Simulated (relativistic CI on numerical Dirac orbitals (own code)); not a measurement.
# What each ingredient does to the levels of Ac XXX

Base calculation: Dirac-Coulomb-Breit CI, orbitals from a KLI potential per configuration, model QED, unscaled Slater integrals.

Configuration list (outside the closed core [Ar] 3d10 4s2): 4p6 4d10 4f14, 4p6 4d10 4f13 5s, 4p6 4d10 4f12 5s2, 4p6 4d10 4f13 5p, 4p6 4d10 4f12 5s 5p, 4p6 4d10 4f12 5p2, 4p6 4d10 4f13 5d, 4p6 4d10 4f12 5s 5d, 4p6 4d9 4f13 5s2, 4p6 4d10 4f12 5p 5d, 4p6 4d9 4f14 5s, 4p6 4d10 4f13 5f, 4p6 4d9 4f13 5s 5p, 4p6 4d10 4f13 6s, 4p6 4d10 4f12 5d2, 4p6 4d9 4f14 5p, 4p6 4d10 4f13 6p, 4p6 4d9 4f13 5p2, 4p6 4d10 4f13 5g, 4p6 4d9 4f13 5s 5d, 4p6 4d10 4f13 6d, 4p5 4d10 4f13 5s2, 4p6 4d8 4f14 5s2, 4p6 4d9 4f13 5p 5d, 4p6 4d9 4f14 5d, 4p6 4d10 4f13 6f, 4p6 4d10 4f13 7s, 4p6 4d10 4f13 7p, 4p5 4d10 4f13 5s 5p, 4p6 4d8 4f14 5s 5p, 4p6 4d9 4f13 5d2, 4p5 4d10 4f14 5s, 4p6 4d9 4f14 5f, 4p5 4d10 4f13 5p2, 4p6 4d8 4f14 5p2, 4p5 4d10 4f13 5s 5d. Levels of other configurations are missing.

Variants: (1) QED terms removed; (2) non-relativistic limit. Shifts of the energy above 4p6 4d10 4f14 1S_0, in cm⁻¹, for the lowest level and the first level of each name with at least 55 % of one term (blank where a level changes its place among those of its configuration and J or its character, or is not in the variant):

| Level | Base | Δ(1) | Δ(2) |
| --- | --- | --- | --- |
| 4p6 4d10 4f14 1S_0 | 0 | 0 | 0 |
| 4p6 4d10 4f13 5s 3F°_4 | 964587 | -6488 | +854511 |
| 4p6 4d10 4f13 5s 3F°_2 | 1038094 | -6761 | +781005 |
| 4p6 4d10 4f13 5p 3D_3 | 1469584 | -1182 | +756547 |
| 4p6 4d10 4f13 5p 3G_3 | 1544405 | -1448 | +692999 |
| 4p6 4d10 4f13 5p 3G_5 | 1947187 | -1416 | +290217 |
| 4p6 4d10 4f13 5p 3F_4 | 1971740 | -1414 |  |
| 4p6 4d10 4f12 5s2 3H_6 | 1990095 | -13289 | +1720328 |
| 4p6 4d10 4f12 5s2 3F_4 | 2001893 | -13278 |  |
| 4p6 4d10 4f13 5p 3D_1 | 2009067 | -1697 | +217064 |
| 4p6 4d10 4f12 5s2 3H_5 | 2059845 | -13547 | +1650579 |
| 4p6 4d10 4f12 5s2 3F_3 | 2076817 | -13546 | +1649716 |
| 4p6 4d10 4f12 5s2 3P_0 | 2104858 | -13323 | +1683450 |
| 4p6 4d10 4f12 5s2 3P_2 | 2113461 | -13550 |  |

At this charge energies of transitions that change n are usually good to better than 1 %, and those within a shell (Δn = 0) to a few per cent.

Ionisation energy from the two ground configurations alone: base 1087.02 eV. The NIST ASD value (theoretical) is 1030 eV. The gap of more than 2 % comes from missing correlation, or from a tabulated value that is itself an estimate.

LS names give the leading component of a level, which can be under half, so a name can repeat, a term be missing and a line seem to break the LS rules.

Run times: 3 timed runs behind this needed 4.9 to 8.6 s of wall time each, on one thread (processor not recorded).
